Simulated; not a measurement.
Nudged elastic band run: H10SiW

Input file:

```yaml
crystal:
  periodic: [false, false, false]
  atoms:
    - { symbol: W, position_ang: [0.214025, -0.381745, 0.157686] }
    - { symbol: H, position_ang: [-0.325703, -0.299283, 1.768812] }
    - { symbol: H, position_ang: [1.772356, 0.145418, -0.305772] }
    - { symbol: H, position_ang: [0.112825, 0.90537, -0.88566] }
    - { symbol: H, position_ang: [-1.069111, 0.655719, 0.330374] }
    - { symbol: H, position_ang: [-0.029741, -1.998813, -0.399042] }
    - { symbol: H, position_ang: [-0.952881, -0.445199, -1.015012] }
    - { symbol: Si, position_ang: [1.887112, 2.157545, 1.323929] }
    - { symbol: H, position_ang: [3.010601, 1.332749, 1.809698] }
    - { symbol: H, position_ang: [2.192249, 2.811359, 0.042318] }
    - { symbol: H, position_ang: [1.519928, 3.160168, 2.348627] }
    - { symbol: H, position_ang: [0.64144, 1.304212, 1.244943] }
basis:
  gaussian: { orbitals: def2-SVP }
hamiltonian:
  xc: { name: BHLYP }
neb:
  order_check: false
  images: 5
  f_tol: 0.05
  max_iterations: 60
  final_atoms:
    - { symbol: W, position_ang: [0.35077082, 0.4090076, -0.1281709] }
    - { symbol: H, position_ang: [-0.08003508, -0.52226557, 1.65689048] }
    - { symbol: H, position_ang: [1.66010208, -0.40124198, 0.57338156] }
    - { symbol: H, position_ang: [-0.52016052, 1.63147397, 0.64839008] }
    - { symbol: H, position_ang: [-1.26443446, -0.0251362, 0.08855] }
    - { symbol: H, position_ang: [-0.02576719, -1.23211849, 0.03650448] }
    - { symbol: H, position_ang: [0.44863324, 0.5888123, -1.85775646] }
    - { symbol: Si, position_ang: [1.8730355, 1.904032, 1.01679014] }
    - { symbol: H, position_ang: [3.24567185, 1.58320373, 1.46503249] }
    - { symbol: H, position_ang: [1.8326086, 1.94748251, -0.53851193] }
    - { symbol: H, position_ang: [1.52672799, 3.23994112, 1.55224013] }
    - { symbol: H, position_ang: [-0.07405282, 0.224309, 1.90756093] }
  initial_path:
    images:
      - { positions_ang: [[0.214025, -0.381745, 0.157686], [-0.325703, -0.299283, 1.768812], [1.772356, 0.145418, -0.305772], [0.112825, 0.90537, -0.88566], [-1.069111, 0.655719, 0.330374], [-0.029741, -1.998813, -0.399042], [-0.952881, -0.445199, -1.015012], [1.887112, 2.157545, 1.323929], [3.010601, 1.332749, 1.809698], [2.192249, 2.811359, 0.042318], [1.519928, 3.160168, 2.348627], [0.64144, 1.304212, 1.244943]] }
      - { positions_ang: [[0.13999073, -0.25461077, 0.10911808], [-0.19820123, -0.20972543, 1.87278927], [1.75189728, 0.10319324, -0.21773176], [0.06642727, 1.17670263, -0.57786771], [-1.28845248, 0.43066989, 0.24212126], [-0.01642314, -1.90589284, -0.27061213], [-0.65591662, -0.28853003, -1.24567091], [1.86646067, 2.07502752, 1.16914048], [2.97758898, 1.3070708, 1.73405794], [2.25053612, 2.74534435, -0.07159876], [1.4002103, 3.0619789, 2.14608056], [0.67898211, 1.10627173, 1.53107467]] }
      - { positions_ang: [[0.06595646, -0.12747654, 0.06055016], [-0.07069945, -0.12016785, 1.97676654], [1.73143856, 0.06096849, -0.12969152], [0.02002955, 1.44803527, -0.27007541], [-1.50779396, 0.20562077, 0.15386851], [-0.00310528, -1.81297267, -0.14218226], [-0.35895224, -0.13186107, -1.47632981], [1.84580935, 1.99251005, 1.01435196], [2.94457696, 1.28139259, 1.65841788], [2.30882325, 2.6793297, -0.18551551], [1.2804926, 2.9637898, 1.94353412], [0.71652422, 0.90833145, 1.81720635]] }
      - { positions_ang: [[-0.0080778, -0.0003423, 0.01198224], [0.05680232, -0.03061028, 2.08074381], [1.71097984, 0.01874373, -0.04165128], [-0.02636818, 1.7193679, 0.03771688], [-1.72713544, -0.01942834, 0.06561577], [0.01021257, -1.72005251, -0.01375239], [-0.06198786, 0.0248079, -1.70698872], [1.82515802, 1.90999257, 0.85956344], [2.91156494, 1.25571439, 1.58277782], [2.36711037, 2.61331505, -0.29943227], [1.1607749, 2.8656007, 1.74098768], [0.75406633, 0.71039118, 2.10333802]] }
      - { positions_ang: [[0.11153841, 0.13610767, -0.03473547], [0.01118985, -0.19449538, 1.93945937], [1.69402058, -0.1212515, 0.16335967], [-0.19096563, 1.69006992, 0.24127461], [-1.57290178, -0.02133096, 0.07326051], [-0.00178068, -1.55740784, 0.0029999], [0.10821918, 0.21280937, -1.75724463], [1.84111718, 1.90800571, 0.91197234], [3.02293391, 1.3648775, 1.54352938], [2.18894311, 2.39137087, -0.37912549], [1.28275926, 2.99038084, 1.67807183], [0.47802661, 0.54836379, 2.03807899]] }
      - { positions_ang: [[0.23115462, 0.27255764, -0.08145319], [-0.03442261, -0.35838047, 1.79817493], [1.67706133, -0.26124674, 0.36837061], [-0.35556307, 1.66077195, 0.44483235], [-1.41866812, -0.02323358, 0.08090525], [-0.01377393, -1.39476316, 0.01975219], [0.27842621, 0.40081083, -1.80750055], [1.85707634, 1.90601886, 0.96438124], [3.13430288, 1.47404062, 1.50428093], [2.01077586, 2.16942669, -0.45881871], [1.40474362, 3.11516098, 1.61515598], [0.2019869, 0.38633639, 1.97281996]] }
      - { positions_ang: [[0.35077082, 0.4090076, -0.1281709], [-0.08003508, -0.52226557, 1.65689048], [1.66010208, -0.40124198, 0.57338156], [-0.52016052, 1.63147397, 0.64839008], [-1.26443446, -0.0251362, 0.08855], [-0.02576719, -1.23211849, 0.03650448], [0.44863324, 0.5888123, -1.85775646], [1.8730355, 1.904032, 1.01679014], [3.24567185, 1.58320373, 1.46503249], [1.8326086, 1.94748251, -0.53851193], [1.52672799, 3.23994112, 1.55224013], [-0.07405282, 0.224309, 1.90756093]] }
```

Launched with:

```bash
$ dft run input.yaml --threads 2 --pin off --max-ram 3072MiB --backend cpu --events-out ev --progress --plain --runs-dir out
```

Output, in part (warnings, iteration lines):

```
NEB end point (image 0): max|allowed force component| = 1.093e-2 eV/Å (the criterion of neb.relax_end_points is 1.000e-2)
NEB end point (image 6): max|allowed force component| = 1.561e-2 eV/Å (the criterion of neb.relax_end_points is 1.000e-2)
NEB iter   1: max|band force component| = 8.996e0 eV/Å  barrier→ = 4.7188 eV  barrier← = 4.4632 eV  Δτ_max = 0.2000 Å  (268 SCF iters)
NEB iter   2: max|band force component| = 2.513e0 eV/Å  barrier→ = 3.1267 eV  barrier← = 2.8711 eV  Δτ_max = 0.1981 Å  (210 SCF iters)
NEB iter   3: max|band force component| = 1.849e0 eV/Å  barrier→ = 2.1868 eV  barrier← = 1.9312 eV  Δτ_max = 0.2000 Å  (188 SCF iters)
NEB iter   4: max|band force component| = 1.934e0 eV/Å  barrier→ = 1.9617 eV  barrier← = 1.7061 eV  Δτ_max = 0.1005 Å  (190 SCF iters)
NEB iter   5: max|band force component| = 1.619e0 eV/Å  barrier→ = 1.6014 eV  barrier← = 1.3458 eV  CI = image 4  Δτ_max = 0.2000 Å  (177 SCF iters)
NEB iter   6: max|band force component| = 2.609e0 eV/Å  barrier→ = 1.9314 eV  barrier← = 1.6758 eV  CI = image 4  Δτ_max = 0.2000 Å  (180 SCF iters)
NEB iter   7: max|band force component| = 2.538e0 eV/Å  barrier→ = 2.2228 eV  barrier← = 1.9672 eV  CI = image 4  Δτ_max = 0.2000 Å  (187 SCF iters)
NEB iter   8: max|band force component| = 2.943e0 eV/Å  barrier→ = 2.5935 eV  barrier← = 2.3379 eV  CI = image 4  Δτ_max = 0.2000 Å  (195 SCF iters)
NEB iter   9: max|band force component| = 2.028e0 eV/Å  barrier→ = 1.8356 eV  barrier← = 1.5800 eV  CI = image 4  Δτ_max = 0.2000 Å  (186 SCF iters)
NEB iter  10: max|band force component| = 1.169e0 eV/Å  barrier→ = 1.2362 eV  barrier← = 0.9806 eV  CI = image 4  Δτ_max = 0.2000 Å  (176 SCF iters)
NEB iter  11: max|band force component| = 1.334e0 eV/Å  barrier→ = 0.9191 eV  barrier← = 0.6635 eV  CI = image 4  Δτ_max = 0.1993 Å  (179 SCF iters)
NEB iter  12: max|band force component| = 1.606e0 eV/Å  barrier→ = 0.8932 eV  barrier← = 0.6376 eV  CI = image 3  Δτ_max = 0.1997 Å  (175 SCF iters)
NEB iter  13: max|band force component| = 9.091e-1 eV/Å  barrier→ = 0.9038 eV  barrier← = 0.6482 eV  CI = image 3  Δτ_max = 0.2000 Å  (181 SCF iters)
NEB iter  14: max|band force component| = 1.320e0 eV/Å  barrier→ = 1.0647 eV  barrier← = 0.8091 eV  CI = image 3  Δτ_max = 0.1014 Å  (177 SCF iters)
NEB iter  15: max|band force component| = 1.217e0 eV/Å  barrier→ = 1.0106 eV  barrier← = 0.7550 eV  CI = image 3  Δτ_max = 0.0995 Å  (175 SCF iters)
NEB iter  16: max|band force component| = 9.083e-1 eV/Å  barrier→ = 0.8395 eV  barrier← = 0.5839 eV  CI = image 3  Δτ_max = 0.1985 Å  (173 SCF iters)
NEB iter  17: max|band force component| = 5.496e-1 eV/Å  barrier→ = 0.7213 eV  barrier← = 0.4657 eV  CI = image 3  Δτ_max = 0.2000 Å  (172 SCF iters)
NEB iter  18: max|band force component| = 1.220e0 eV/Å  barrier→ = 0.5555 eV  barrier← = 0.2999 eV  CI = image 3  Δτ_max = 0.0990 Å  (174 SCF iters)
NEB iter  19: max|band force component| = 4.323e-1 eV/Å  barrier→ = 0.4761 eV  barrier← = 0.2204 eV  CI = image 3  Δτ_max = 0.1984 Å  (169 SCF iters)
NEB iter  20: max|band force component| = 5.739e-1 eV/Å  barrier→ = 0.4091 eV  barrier← = 0.1534 eV  CI = image 3  Δτ_max = 0.1963 Å  (167 SCF iters)
NEB iter  21: max|band force component| = 5.064e-1 eV/Å  barrier→ = 0.3284 eV  barrier← = 0.0728 eV  CI = image 3  Δτ_max = 0.2000 Å  (171 SCF iters)
NEB iter  22: max|band force component| = 6.076e-1 eV/Å  barrier→ = 0.3084 eV  barrier← = 0.0528 eV  CI = image 3  Δτ_max = 0.2000 Å  (172 SCF iters)
NEB iter  23: max|band force component| = 6.560e-1 eV/Å  barrier→ = 0.3957 eV  barrier← = 0.1401 eV  CI = image 3  Δτ_max = 0.1006 Å  (178 SCF iters)
NEB iter  24: max|band force component| = 5.627e-1 eV/Å  barrier→ = 0.4109 eV  barrier← = 0.1553 eV  CI = image 3  Δτ_max = 0.0994 Å  (172 SCF iters)
NEB iter  25: max|band force component| = 2.769e-1 eV/Å  barrier→ = 0.3602 eV  barrier← = 0.1046 eV  CI = image 3  Δτ_max = 0.1002 Å  (171 SCF iters)
NEB iter  26: max|band force component| = 1.702e-1 eV/Å  barrier→ = 0.3274 eV  barrier← = 0.0718 eV  CI = image 3  Δτ_max = 0.0998 Å  (173 SCF iters)
NEB iter  27: max|band force component| = 2.359e-1 eV/Å  barrier→ = 0.3092 eV  barrier← = 0.0536 eV  CI = image 3  Δτ_max = 0.1012 Å  (172 SCF iters)
NEB iter  28: max|band force component| = 2.521e-1 eV/Å  barrier→ = 0.2974 eV  barrier← = 0.0418 eV  CI = image 3  Δτ_max = 0.1038 Å  (172 SCF iters)
NEB iter  29: max|band force component| = 3.743e-1 eV/Å  barrier→ = 0.2719 eV  barrier← = 0.0163 eV  CI = image 3  Δτ_max = 0.0501 Å  (169 SCF iters)
NEB iter  30: max|band force component| = 1.990e0 eV/Å  barrier→ = 0.2606 eV  barrier← = 0.0050 eV  CI = image 5  Δτ_max = 0.1012 Å  (172 SCF iters)
NEB iter  31: max|band force component| = 1.773e0 eV/Å  barrier→ = 0.3889 eV  barrier← = 0.1333 eV  CI = image 3  Δτ_max = 0.1010 Å  (169 SCF iters)
NEB iter  32: max|band force component| = 1.643e0 eV/Å  barrier→ = 0.4005 eV  barrier← = 0.1448 eV  CI = image 3  Δτ_max = 0.1982 Å  (171 SCF iters)
NEB iter  33: max|band force component| = 2.306e0 eV/Å  barrier→ = 0.2603 eV  barrier← = 0.0047 eV  CI = image 5  Δτ_max = 0.1982 Å  (169 SCF iters)
NEB iter  34: max|band force component| = 1.987e0 eV/Å  barrier→ = 0.4498 eV  barrier← = 0.1942 eV  CI = image 3  Δτ_max = 0.2000 Å  (164 SCF iters)
NEB iter  35: max|band force component| = 8.117e-1 eV/Å  barrier→ = 0.3324 eV  barrier← = 0.0768 eV  CI = image 3  Δτ_max = 0.2000 Å  (173 SCF iters)
NEB iter  36: max|band force component| = 2.201e0 eV/Å  barrier→ = 0.2616 eV  barrier← = 0.0060 eV  CI = image 5  Δτ_max = 0.1998 Å  (175 SCF iters)
NEB iter  37: max|band force component| = 9.898e-1 eV/Å  barrier→ = 0.3986 eV  barrier← = 0.1430 eV  CI = image 3  Δτ_max = 0.1999 Å  (179 SCF iters)
NEB iter  38: max|band force component| = 2.558e0 eV/Å  barrier→ = 0.2629 eV  barrier← = 0.0072 eV  CI = image 5  Δτ_max = 0.1879 Å  (172 SCF iters)
NEB iter  39: max|band force component| = 1.391e0 eV/Å  barrier→ = 0.5554 eV  barrier← = 0.2998 eV  CI = image 3  Δτ_max = 0.1969 Å  (178 SCF iters)
NEB iter  40: max|band force component| = 2.154e0 eV/Å  barrier→ = 0.2616 eV  barrier← = 0.0060 eV  CI = image 5  Δτ_max = 0.2000 Å  (175 SCF iters)
NEB iter  41: max|band force component| = 1.355e0 eV/Å  barrier→ = 0.6203 eV  barrier← = 0.3647 eV  CI = image 3  Δτ_max = 0.1970 Å  (170 SCF iters)
NEB iter  42: max|band force component| = 2.353e0 eV/Å  barrier→ = 0.2617 eV  barrier← = 0.0061 eV  CI = image 5  Δτ_max = 0.2000 Å  (169 SCF iters)
NEB iter  43: max|band force component| = 1.161e0 eV/Å  barrier→ = 0.6718 eV  barrier← = 0.4162 eV  CI = image 3  Δτ_max = 0.1976 Å  (172 SCF iters)
NEB iter  44: max|band force component| = 2.179e0 eV/Å  barrier→ = 0.2622 eV  barrier← = 0.0066 eV  CI = image 5  Δτ_max = 0.2000 Å  (167 SCF iters)
NEB iter  45: max|band force component| = 1.537e0 eV/Å  barrier→ = 0.6132 eV  barrier← = 0.3576 eV  CI = image 3  Δτ_max = 0.1967 Å  (175 SCF iters)
NEB iter  46: max|band force component| = 1.344e0 eV/Å  barrier→ = 0.3517 eV  barrier← = 0.0961 eV  CI = image 3  Δτ_max = 0.2000 Å  (168 SCF iters)
NEB iter  47: max|band force component| = 1.941e0 eV/Å  barrier→ = 0.3112 eV  barrier← = 0.0556 eV  CI = image 3  Δτ_max = 0.2000 Å  (163 SCF iters)
NEB iter  48: max|band force component| = 2.569e0 eV/Å  barrier→ = 0.5479 eV  barrier← = 0.2922 eV  CI = image 3  Δτ_max = 0.2000 Å  (157 SCF iters)
NEB iter  49: max|band force component| = 2.365e0 eV/Å  barrier→ = 0.5142 eV  barrier← = 0.2586 eV  CI = image 3  Δτ_max = 0.1981 Å  (162 SCF iters)
NEB iter  50: max|band force component| = 1.634e0 eV/Å  barrier→ = 0.3020 eV  barrier← = 0.0463 eV  CI = image 3  Δτ_max = 0.1999 Å  (164 SCF iters)
NEB iter  51: max|band force component| = 3.472e0 eV/Å  barrier→ = 0.5039 eV  barrier← = 0.2483 eV  CI = image 2  Δτ_max = 0.2000 Å  (164 SCF iters)
NEB iter  52: max|band force component| = 1.590e0 eV/Å  barrier→ = 0.3959 eV  barrier← = 0.1403 eV  CI = image 3  Δτ_max = 0.2000 Å  (167 SCF iters)
NEB iter  53: max|band force component| = 2.251e0 eV/Å  barrier→ = 0.5652 eV  barrier← = 0.3096 eV  CI = image 2  Δτ_max = 0.1978 Å  (167 SCF iters)
NEB iter  54: max|band force component| = 2.365e0 eV/Å  barrier→ = 0.3288 eV  barrier← = 0.0732 eV  CI = image 3  Δτ_max = 0.2000 Å  (169 SCF iters)
NEB iter  55: max|band force component| = 9.390e-1 eV/Å  barrier→ = 0.6856 eV  barrier← = 0.4300 eV  CI = image 2  Δτ_max = 0.2000 Å  (165 SCF iters)
NEB iter  56: max|band force component| = 9.061e-1 eV/Å  barrier→ = 0.5943 eV  barrier← = 0.3387 eV  CI = image 2  Δτ_max = 0.2000 Å  (166 SCF iters)
NEB iter  57: max|band force component| = 8.092e-1 eV/Å  barrier→ = 0.5485 eV  barrier← = 0.2929 eV  CI = image 2  Δτ_max = 0.1746 Å  (165 SCF iters)
NEB iter  58: max|band force component| = 4.105e0 eV/Å  barrier→ = 0.3876 eV  barrier← = 0.1320 eV  CI = image 1  Δτ_max = 0.2000 Å  (165 SCF iters)
NEB iter  59: max|band force component| = 1.020e0 eV/Å  barrier→ = 0.6502 eV  barrier← = 0.3946 eV  CI = image 2  Δτ_max = 0.1974 Å  (166 SCF iters)
NEB iter  60: max|band force component| = 1.319e0 eV/Å  barrier→ = 0.5779 eV  barrier← = 0.3223 eV  CI = image 2  Δτ_max = 0.1972 Å  (171 SCF iters)
Error: NEB band did not converge after 60 iterations: max|band force component| = 1.32e0 eV/Å (threshold 5.0e-2); raise `neb.max_iterations` in a new run, which can start from the last band evaluated (`neb.initial_path`, with `crystal.atoms` and `neb.final_atoms` set to its first and last images), …
```

It did not converge within its limit. The band didn't meet its force threshold, so its energies are provisional: the largest band force was still 1.32 eV/Å, and over the last iterations the top moved between 0.39 and 0.65 eV. Neighbouring images lie up to 4.9 Å apart, so the band is torn or far too coarse. Inner images lie below an end point, which means an intermediate or an end that isn't the lowest structure nearby. The orbitals stay closed-shell, which can raise the energy where a bond breaks towards radicals; this wasn't checked here.

Final band (atoms are numbered from 1 in the order of the input):

```
image  path coordinate (Å)  energy (kJ/mol)  Si8–H12 (Å)  W1–Si8 (Å)  W1–H10 (Å)
    0                 0.00              0.0         1.51        3.26        3.76
    1                 4.92             41.7         3.10        3.48        4.78
    2                 9.67             55.8         2.28        2.81        3.88
    3                12.89              5.6         3.26        3.52        4.40
    4                16.11              4.7         3.87        2.50        3.35
    5                19.34             26.4         2.62        2.55        3.47
    6                22.56             24.7         2.72        2.42        2.18
```

Time of the run: 12 min on 2 threads of Arm Neoverse V2 (shared host), peak memory 0.22 GiB.
